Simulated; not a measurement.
Question: Name a neutral molecule of C, F, N, Si and H with size of the dipole moment (B3LYP/def2-TZVPP) between 2.05 and 2.35 D and size of the dipole moment (ωB97M-V/def2-TZVPP) between 2.25 and 2.55 D (PBE0-D4/def2-TZVP geometry).

Answer: `C[Si@H](N)[Si@@H](N)F` (2.26 D, 2.27 D). Other molecules can fit too; these were computed, each in one conformer that needn't be the lowest.

B3LYP here is the variant with VWN-RPA as its local correlation; programs differ in this.

Wall time of a run on this molecule: PBE0-D4/def2-TZVP relaxation, 33 s. It ran on one NVIDIA H100 GPU, with 2 threads of AMD EPYC 7R13. Shared host and GPU; development build.
